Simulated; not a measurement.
`[F][Ge][F]` + `CC(C)I` → `C[CH](C)[Ge][F]` + `FI`  (formal exchange of groups at a Ge–F bond)

Isolated molecules relaxed with PBE0-D4/def2-TZVP; ΔE leaves out vibrations. CBS: MP2 limit from def2 TZ/QZ plus the TZ coupled-cluster correction, frozen cores. Functionals use def2-TZVPP. B3LYP here is the variant with VWN-RPA as its local correlation; programs differ in this. HSE06 is defined as in plane-wave codes. Elements past krypton have def2 core potentials. For Ge, I outer-core shells are correlated without core-valence functions, which leaves a few kJ/mol of doubt a bond. Scalar relativity is left out up to krypton. Each species was taken in one conformer, which may not be the lowest.

```json
{"level": "LDA (SPW92)", "ΔE (kJ/mol)": "280.7", "difference from CCSD(T)/CBS": "-2.7"}
{"level": "PBE-D4", "ΔE (kJ/mol)": "271.5", "difference from CCSD(T)/CBS": "-11.9"}
{"level": "revPBE-D4", "ΔE (kJ/mol)": "266.4", "difference from CCSD(T)/CBS": "-17.0"}
{"level": "r2SCAN-D4", "ΔE (kJ/mol)": "286.9", "difference from CCSD(T)/CBS": "3.5"}
{"level": "B97M-V", "ΔE (kJ/mol)": "270.3", "difference from CCSD(T)/CBS": "-13.1"}
{"level": "PBE0-D4", "ΔE (kJ/mol)": "280.1", "difference from CCSD(T)/CBS": "-3.3"}
{"level": "B3LYP-D4", "ΔE (kJ/mol)": "275.4", "difference from CCSD(T)/CBS": "-8.0"}
{"level": "r2SCANh-D4", "ΔE (kJ/mol)": "289.1", "difference from CCSD(T)/CBS": "5.7"}
{"level": "r2SCAN0-D4", "ΔE (kJ/mol)": "292.5", "difference from CCSD(T)/CBS": "9.1"}
{"level": "CAM-B3LYP-D4", "ΔE (kJ/mol)": "278.0", "difference from CCSD(T)/CBS": "-5.4"}
{"level": "ωB97X-V", "ΔE (kJ/mol)": "278.8", "difference from CCSD(T)/CBS": "-4.6"}
{"level": "ωB97M-V", "ΔE (kJ/mol)": "280.2", "difference from CCSD(T)/CBS": "-3.2"}
{"level": "PBE-QIDH", "ΔE (kJ/mol)": "296.3", "difference from CCSD(T)/CBS": "12.9"}
{"level": "PBE", "ΔE (kJ/mol)": "273.0", "difference from CCSD(T)/CBS": "-10.4"}
{"level": "revPBE", "ΔE (kJ/mol)": "271.1", "difference from CCSD(T)/CBS": "-12.3"}
{"level": "BLYP", "ΔE (kJ/mol)": "270.4", "difference from CCSD(T)/CBS": "-13.0"}
{"level": "r2SCAN", "ΔE (kJ/mol)": "287.4", "difference from CCSD(T)/CBS": "4.0"}
{"level": "B3LYP", "ΔE (kJ/mol)": "277.6", "difference from CCSD(T)/CBS": "-5.8"}
{"level": "r2SCANh", "ΔE (kJ/mol)": "289.6", "difference from CCSD(T)/CBS": "6.2"}
{"level": "r2SCAN0", "ΔE (kJ/mol)": "293.0", "difference from CCSD(T)/CBS": "9.6"}
{"level": "HSE06", "ΔE (kJ/mol)": "281.8", "difference from CCSD(T)/CBS": "-1.6"}
{"level": "BHLYP", "ΔE (kJ/mol)": "286.6", "difference from CCSD(T)/CBS": "3.2"}
{"level": "CAM-B3LYP", "ΔE (kJ/mol)": "279.2", "difference from CCSD(T)/CBS": "-4.2"}
{"level": "LC-ωPBE", "ΔE (kJ/mol)": "276.3", "difference from CCSD(T)/CBS": "-7.1"}
{"level": "RPA@PBE/def2-TZVPP", "ΔE (kJ/mol)": "271.8", "difference from CCSD(T)/CBS": "-11.6"}
{"level": "HF/def2-SVP", "ΔE (kJ/mol)": "301.4", "difference from CCSD(T)/CBS": "18.0"}
{"level": "MP2/def2-SVP", "ΔE (kJ/mol)": "311.7", "difference from CCSD(T)/CBS": "28.3"}
{"level": "CCSD/def2-SVP", "ΔE (kJ/mol)": "296.1", "difference from CCSD(T)/CBS": "12.7"}
{"level": "CCSD(T)/def2-SVP", "ΔE (kJ/mol)": "296.2", "difference from CCSD(T)/CBS": "12.8"}
{"level": "HF/def2-TZVPP", "ΔE (kJ/mol)": "296.9", "difference from CCSD(T)/CBS": "13.5"}
{"level": "MP2/def2-TZVPP", "ΔE (kJ/mol)": "309.7", "difference from CCSD(T)/CBS": "26.3"}
{"level": "SCS-MP2/def2-TZVPP", "ΔE (kJ/mol)": "298.2", "difference from CCSD(T)/CBS": "14.8"}
{"level": "CCSD/def2-TZVPP", "ΔE (kJ/mol)": "288.3", "difference from CCSD(T)/CBS": "4.9"}
{"level": "CCSD(T)/def2-TZVPP", "ΔE (kJ/mol)": "288.8", "difference from CCSD(T)/CBS": "5.4"}
{"level": "HF/def2-QZVPP", "ΔE (kJ/mol)": "292.4", "difference from CCSD(T)/CBS": "9.0"}
{"level": "MP2/def2-QZVPP", "ΔE (kJ/mol)": "305.0", "difference from CCSD(T)/CBS": "21.6"}
{"level": "SCS-MP2/def2-QZVPP", "ΔE (kJ/mol)": "294.2", "difference from CCSD(T)/CBS": "10.8"}
{"level": "HF/CBS(def2)", "ΔE (kJ/mol)": "291.7", "difference from CCSD(T)/CBS": "8.3"}
{"level": "MP2/CBS(def2)", "ΔE (kJ/mol)": "304.2", "difference from CCSD(T)/CBS": "20.8"}
{"level": "CCSD/CBS(def2)", "ΔE (kJ/mol)": "282.8", "difference from CCSD(T)/CBS": "-0.6"}
{"level": "CCSD(T)/CBS", "ΔE (kJ/mol)": "283.4", "difference from CCSD(T)/CBS": "0"}
```

Largest T1 diagnostic among the species: 0.015.

At CCSD(T), def2-SVP lies +12.8 kJ/mol from the extrapolated value and def2-TZVPP +5.4 kJ/mol. From BLYP to BHLYP (50 % exact exchange), in def2-TZVPP and without D4, ΔE moves by +16.2 kJ/mol.

CCSD(T)/CBS has its own doubt, a few kJ/mol and more with outer-core shells, so smaller differences from it don't rank the levels.

Wall-clock times of runs on species here (2 to 12 atoms): revPBE-D4/def2-TZVPP single point (4 runs), 0.4 to 2.1 s each; LC-wPBE/def2-TZVPP single point (2 runs), 1.1 to 2.1 s each; r2SCANh-D4/def2-TZVPP single point (4 runs), 1 to 5.5 s each; wB97X-V/def2-TZVPP single point (4 runs), 1.3 to 8 s each; PBE0-D4/def2-TZVP relaxation (4 runs), 3.1 to 45 s each; CCSD(T)/def2-TZVPP single point (4 runs), 2.5 s to 3.9 min each. They ran on 2 to 4 threads of various AMD EPYC, Arm Neoverse and Intel Xeon processors (where recorded). Some hosts were shared, so the times are rough. The program was a development build.
